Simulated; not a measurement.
The numbers below are computed, except where a source is named.
All-electron atom: Ba IV in [Kr] 4d9.5 5s2 5p5.5 (fractional occupations, a model configuration).

Code: a radial shooting solver on a logarithmic mesh with Libxc functionals. Model: scalar-relativistic Kohn-Sham, PBEsol, spin-unpolarised, spherical densities, point nucleus.

Energy parts (hartree):
| part | energy |
|---|---|
| total | -8129.0912 |
| kinetic | 8581.5866 |
| electron-nucleus | -19615.9272 |
| Hartree | 3098.4707 |
| exchange-correlation | -193.2213 |

Orbitals (lengths in bohr, moments of r in powers of bohr):
orbital,occ.,eigenvalue (hartree),<r^4>,<1/r>
1s,2,-1369.821,2.076e-06,60.68
2s,2,-217.5211,0.0003470,13.95
2p,6,-195.2023,0.0002526,13.27
3s,2,-46.82018,0.01440,5.041
3p,6,-39.66623,0.01505,4.783
3d,10,-29.27334,0.01272,4.535
4s,2,-10.06263,0.3782,2.091
4p,6,-7.74623,0.4996,1.928
4d,9.5,-4.37928,0.8688,1.669
5s,2,-2.17556,11.41,0.8343
5p,5.5,-1.58638,19.82,0.7228

The highest occupied level is 5p at -43.168 eV. Summed over all electrons, <r^2> = 38.90 bohr^2, which gives a Langevin (diamagnetic) susceptibility term of -30.8 x 10^-6 cm^3/mol.

Timing: the calculation behind this took 0.12 s on one thread (processor not recorded).
